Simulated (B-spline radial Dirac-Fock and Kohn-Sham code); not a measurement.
ΔSCF core binding energies without Breit or QED terms, calculated with a B-spline atomic structure program.

A sound run for neutral uranium, [Rn] 5f3 6d1 7s2: The ground state converged in 12 iterations, with total energy -28052.19726 Ha, virial ratio 1.81829 and highest orbital energy -4.99 eV. ΔSCF binding energies: K (1s) 116333.8 eV, L3 (2p3/2) 17230.7 eV, M5 (3d5/2) 3565.2 eV.

A second run, with one unsound setting: The ground state converged in 12 iterations, with total energy -28051.98147 Ha, virial ratio 1.81829 and highest orbital energy -4.99 eV. ΔSCF binding energies: K (1s) 116333.9 eV, L3 (2p3/2) 17230.9 eV, M5 (3d5/2) 3565.5 eV.

```
iter   energy (Ha)        error
   1   -28045.97848959  3.64e+00
   2   -28050.04202805  2.72e-01
   3   -28051.74941029  8.44e-02
   4   -28051.94335055  3.42e-02
   5   -28051.97570737  1.19e-02
   6   -28051.98067294  4.41e-03
   7   -28051.98127514  1.64e-03
   8   -28051.98141620  9.49e-04
   9   -28051.98146838  2.16e-04
  12   -28051.98147012  7.39e-07
```

Q: Which fault fits the second run best?
A. damping too heavy
B. too few iterations
C. spline order too low
D. unbound anion

A: C. The input had order = 4: order is too low for an accurate radial basis.
